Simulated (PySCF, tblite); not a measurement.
Isomers of C8H12NP, one GFN2-xTB conformer each. Single-point energies are computed at PBE0/pcSseg-1 (PySCF, gas phase, no added dispersion term), electronic only.

Question: Rank them by PBE0/pcSseg-1 energy, lowest first (kcal/mol).
A. `[CH3:1][N:2]([CH3:3])[PH:4][c:5]1[cH:6][cH:7][cH:8][cH:9][cH:10]1` with C1–N2–P4–C5 -156°, N2–P4–C5–C6 45°
B. `CC(C)(C)c1ccpcn1`
C. `[CH3:1][CH2:2][c:3]1[cH:4][n:5]([CH:6]2[CH2:7][CH2:8]2)[cH:9][p:10]1` with C1–C2–C3–C4 99°, C4–N5–C6–C7 -127°

Answer: B (0.0), A (1.0), C (12.3).

As drawn, the lowest has a quaternary carbon, which the highest lacks; the highest has a three-membered ring, which the lowest lacks. Neighbours under 2.5 kcal/mol apart (CC(C)(C)c1ccpcn1 and CN(C)Pc1ccccc1) can change places with a better method, another conformer or zero-point energy. GFN2-xTB itself gives, in the same order: 6.1, 0.0, 7.3. GFN2-xTB puts CN(C)Pc1ccccc1 lowest instead; measured from each level's own lowest isomer, the values differ by up to 6.1 kcal/mol (CC(C)(C)c1ccpcn1: 6.1 against 0.0).

Question: Which frontier levels, dipoles and rotational constants go with these structures?

Answer: 
```
          SMILES  HOMO (eV, PBE0/pcSseg-1)  LUMO (eV)  dipole (D)       A, B, C (MHz)
CC(C)(C)c1ccpcn1                     -6.93      -1.68        1.93  2487, 743.6, 654.6
  CN(C)Pc1ccccc1                     -6.47      -0.41        1.41  2631, 678.0, 617.8
CCc1cn(C2CC2)cp1                     -6.19      -0.11        3.77  2253, 704.3, 588.7
```

Question: What happens when harmonic zero-point energies from GFN2-xTB frequencies are added?

Answer: 
```csv
SMILES,ZPE (kcal/mol),electronic (kcal/mol),with ZPE (kcal/mol)
CC(C)(C)c1ccpcn1,113.4,0.0,1.1
CN(C)Pc1ccccc1,111.3,1.0,0.0
CCc1cn(C2CC2)cp1,114.2,12.3,14.3
```

The zero-point energies span 2.9 kcal/mol. CN(C)Pc1ccccc1 becomes the lowest.

Question: As an exercise, what shares would exp(−E/RT) give at 298.15 K from these electronic energies alone (no entropy, no degeneracies)?

Answer: RT = 0.592 kcal/mol: CC(C)(C)c1ccpcn1 83.8 %, CN(C)Pc1ccccc1 16.2 %, CCc1cn(C2CC2)cp1 under 0.1 %.

Timing: 3 of the runs behind this (PBE0/pcSseg-1 NMR shielding; inputs of 22 atoms) took 50 s to 3.5 min of wall time each, on one thread (processor not recorded).
